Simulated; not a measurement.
Reactions of `C#C[SiH](Cl)OC`.

Computed with an electronic-structure code on PBE0-D4/def2-TZVP structures; ΔE is electronic, products minus reactants. CCSD(T)/CBS adds triple-zeta CCSD(T) − MP2 to the extrapolated MP2 energy (def2 sets, frozen cores). This one scheme is used for every species. DFT in def2-TZVPP. For As outer-core shells are correlated without core-valence functions, which leaves a few kJ/mol of doubt a bond. Scalar relativity is left out up to krypton. One conformer a species, not always the lowest.

```tsv
reaction	CCSD(T)/CBS(def2) (eV)
`C#C[SiH](Cl)OC` + H–F → `C#C[SiH](F)Cl` + CH₃OH	-0.29
`C#C[SiH](Cl)OC` → acetylene + `CO[Si]Cl`	1.81
`C#C[SiH](Cl)OC` + `C[S][AlH2]` → `CO[SiH](Cl)SC` + `C#[C][AlH2]`	?
`C#C[SiH](Cl)OC` + CH₄ → `C#C[SiH](C)OC` + HCl	1.10
`C#C[SiH](Cl)OC` + `N[AsH][SiH3]` → `C#CN[AsH][SiH3]` + `CO[SiH2]Cl`	?
`C#C[SiH](Cl)OC` + CH₄ → `C#C[SiH](C)Cl` + CH₃OH	1.12
`C#C[SiH](Cl)OC` + `C[Si](C)(N)O` → `C#C[SiH](C)Cl` + `CO[Si](C)(N)O`	?
`C#C[SiH](Cl)OC` + CH₃OH → `CO[SiH](Cl)OC` + acetylene	-0.73
`C#C[SiH](Cl)OC` + CH₃SH → `CO[SiH](Cl)SC` + acetylene	-0.23
`C#C[SiH](Cl)OC` + SiH₄ → `C#C[SiH]([SiH3])Cl` + CH₃OH	1.17
```

Q: Fill in the missing values. (An estimate is asked.)

A: The calculation gave: `C#C[SiH](Cl)OC` + `C[S][AlH2]` → `CO[SiH](Cl)SC` + `C#[C][AlH2]`: +0.31 eV; `C#C[SiH](Cl)OC` + `N[AsH][SiH3]` → `C#CN[AsH][SiH3]` + `CO[SiH2]Cl`: +1.03 eV; `C#C[SiH](Cl)OC` + `C[Si](C)(N)O` → `C#C[SiH](C)Cl` + `CO[Si](C)(N)O`: -0.13 eV.

Largest T1 diagnostic: 0.014, for `CO[Si]Cl`.

Wall times of runs on species here (2 to 15 atoms): PBE0-D4/def2-TZVPP single point (22 runs), 0.15 to 14 s each on 2 to 4 threads, plus one NVIDIA H100 GPU for 6 of the runs; PBE0-D4/def2-TZVP vibrational analysis (17 runs), 1.2 s to 5.2 min each on 2 to 4 threads, plus one NVIDIA H100 GPU for one of the runs. They ran on various AMD EPYC, Arm Neoverse and Intel Xeon processors (where recorded). Some hosts and some GPUs were shared with other jobs. The program was a development build.
